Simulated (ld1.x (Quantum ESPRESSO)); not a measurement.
# Logarithmic derivatives: selenium (Se), ultrasoft

- Element: Se
- Generator: ld1.x (Quantum ESPRESSO) 7.5
- Type: ultrasoft
- Functional: PBEsol
- Relativity: scalar-relativistic
- Frozen core: [Ar] 3d10
- Valence charge: 6
- Reference configuration: 4s2 4p4
- Partial waves: 4s (bound): rcut 1.10, rcutus 1.40 bohr; 4s channel at -0.75 Ry: rcut 1.10, rcutus 1.40 bohr; 4p (bound): rcut 1.35, rcutus 1.65 bohr; 4p channel at 0.15 Ry: rcut 1.35, rcutus 1.65 bohr
- Local potential: all-electron potential smoothed inside 1.45 bohr (lloc = -1)
- Core correction: Bessel-smoothed model core, default radius (core density twice the valence density)
- Augmentation charge: PSQ, inside the norm-conserving radii

The phase is arctan(r·u′/u) with u = r·R(r), unwrapped; energies in Ry, scanned from -3 to 5 Ry. A pole is an energy at which the radial function vanishes at the test radius. The pseudo phase is shifted by a multiple of π to meet the all-electron one at the reference energy, and phase errors are pseudo minus all-electron; the curves can meet again beyond the range given. Levels narrower than the energy grid can be missing from the lists of poles.

```
channel  radius (bohr)  reference energy (Ry)  poles, all-electron  poles, pseudo  unbroken range about the reference energy with phases within 0.05 rad  phase error 1 Ry above the reference energy (rad)
      s           1.81                  -1.27                 2.14     1.90, 2.46                                                              below 2.0                                             -0.000
      p           1.81                  -0.48                 3.95           3.90                                                        the whole range                                             -0.000
```

Phases in the p channel:

```csv
E (Ry),all-electron,pseudo
-3.00,1.143,1.142
-2.76,1.114,1.113
-2.52,1.079,1.079
-2.28,1.038,1.037
-2.04,0.987,0.986
-1.80,0.923,0.922
-1.56,0.841,0.841
-1.32,0.734,0.734
-1.08,0.592,0.592
-0.84,0.403,0.403
-0.60,0.160,0.160
-0.36,-0.125,-0.125
-0.12,-0.412,-0.412
0.12,-0.662,-0.662
0.36,-0.858,-0.858
0.60,-1.006,-1.006
0.84,-1.118,-1.118
1.08,-1.203,-1.204
1.32,-1.270,-1.270
1.56,-1.323,-1.324
1.80,-1.367,-1.368
2.04,-1.404,-1.404
2.28,-1.435,-1.435
2.52,-1.461,-1.462
2.76,-1.485,-1.486
3.00,-1.506,-1.507
3.24,-1.524,-1.526
3.48,-1.541,-1.544
3.72,-1.557,-1.560
3.96,-1.571,-1.575
4.20,-1.585,-1.589
4.44,-1.598,-1.603
4.68,-1.611,-1.616
4.92,-1.623,-1.629
```

The run behind this needed 1 s on one thread (processor not recorded).
